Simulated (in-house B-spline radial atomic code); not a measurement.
Configurations of the polonium ion Po⁺, with energies counted from [Xe] 4f14 5d10 6s2 (6p1/2)2 (6p3/2)1. Method: Dirac-Hartree-Fock, average of each configuration as written, Fermi nucleus of rms radius 5.5628 fm. Calculated with a B-spline radial code for spherical atoms. Energies include first-order Breit, QED and recoil terms.

Occupations are held fixed; configurations that lie above the ionisation limit could autoionise.

```csv
configuration,E - E(ref) (eV),highest orbital,its <r> (bohr)
[Xe] 4f14 5d10 6s2 (6p1/2)1 (6p3/2)2,2.3778,6p3/2,2.73
[Xe] 4f14 5d10 6s2 (6p3/2)3,5.4997,6p3/2,2.71
[Xe] 4f14 5d10 6s1 (6p1/2)1 (6p3/2)2 (8f7/2)1,30.203,8f7/2,32.12
[Xe] 4f14 (5d3/2)3 (5d5/2)6 6s2 (6p1/2)1 (6p3/2)2 (10g9/2)1,52.195,10g9/2,69.94
[Kr] 4d10 4f14 5s2 (5p1/2)1 (5p3/2)4 5d10 6s2 (6p1/2)2 (6p3/2)1 (10d5/2)1,148.71,10d5/2,34.99
[Xe] (4f5/2)5 (4f7/2)8 5d10 6s2 (6p1/2)2 (6p3/2)1 (6g7/2)1,197.9,6g7/2,21.98
[Kr] (4d3/2)4 (4d5/2)5 4f14 5s2 5p6 5d10 6s2 (6p1/2)2 (6p3/2)1 (10g7/2)1,489.32,10g7/2,69.95
```

Order these further configurations by energy, lowest first.
A. [Kr] (4d3/2)3 (4d5/2)6 4f14 5s2 5p6 5d10 6s2 (6p3/2)3 (7f7/2)1
B. [Xe] 4f14 5d10 6s2 (6p3/2)2 (6g9/2)1
C. [Xe] 4f14 5d10 (5g9/2)1 6s1 (6p1/2)1 (6p3/2)2
D. [Xe] 4f14 5d10 6s2 (6p1/2)2 (10p3/2)1
E. [Xe] 4f14 5d10 6s1 (6p1/2)1 (6p3/2)2 (10f5/2)1

D (13.843 eV), B (19.624 eV), C (29.178 eV), E (30.663 eV), A (521.04 eV).

How far above the reference does [Kr] (4d3/2)4 (4d5/2)5 4f14 5s2 5p6 5d10 6s2 (6p1/2)1 (6p3/2)2 (6f7/2)1 lie?

490.75 eV; its least bound orbital is 6f7/2 with <r> = 14.66 bohr.

How far above the reference does [Xe] 4f14 5d10 6s2 (6p1/2)2 7s1 lie?

7.3171 eV; its least bound orbital is 7s1/2 with <r> = 5.334 bohr.

Time and hardware: 15 timed runs behind this took 1.6 to 8.9 s of wall time each (median 3.8 s), on one thread (processor not recorded).
